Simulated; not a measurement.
Reactions of C$_{2}$H$_{5}$BF$_{2}$, SMILES `CC(F)BF`.

Calculated with an electronic-structure code (gas phase, PBE0-D4/def2-TZVP geometries, no zero-point term in ΔE). CCSD(T)/CBS adds triple-zeta CCSD(T) − MP2 to the extrapolated MP2 energy (def2 sets, frozen cores). This one scheme is used for every species, atoms too. No spin–orbit coupling; open shells (•) take unrestricted orbitals. Spin–orbit coupling would lower the free atoms: a little for B, C, F. For Se outer-core shells are correlated without core-valence functions, so the limit isn't a true one: a few kJ/mol of doubt a bond, and 10 to 20 or more in all where bonds break to atoms. Scalar relativity is left out up to krypton. One conformer a species, not always the lowest.

(1) Order these by ΔE at CCSD(T)/CBS, lowest first. (Best estimate.)
A. `CC(F)BF` + NH₃ → `CC(N)BF` + H–F
B. `CC(F)BF` + `COBO` → `OBOBF` + `CC(C)F`
C. `CC(F)BF` → `CBF` + `[CH]F`
D. `CC(F)BF` → B• + 2 C• + 2 F• + 5 H•
E. `CC(F)BF` + `FB(Cl)[SeH]` → `C[Se]B(F)Cl` + `FBCF`
F. `CC(F)BF` + SiH₄ → `CC([SiH3])BF` + H–F
G. `CC(F)BF` → `CCB(F)F`
H. `CC(F)BF` + HCl → `FBC(F)Cl` + CH₄

Largest T1 diagnostic: 0.018, for `[CH]F`.

## Answers

(1) G (-2.60 eV), B (-2.12 eV), F (-1.00 eV), A (-0.14 eV), E (+0.10 eV), H (+0.21 eV), C (+3.66 eV), D (+41.13 eV).

Wall times of runs on species here (2 to 13 atoms): PBE0-D4/def2-TZVP relaxation (18 runs), 0.65 to 43 s each; PBE0-D4/def2-TZVP vibrational analysis (16 runs), 1.2 s to 2.5 min each. They ran on 2 to 4 threads of various AMD EPYC, Arm Neoverse and Intel Xeon processors (where recorded). Some hosts were shared with other jobs. The program was a development build.
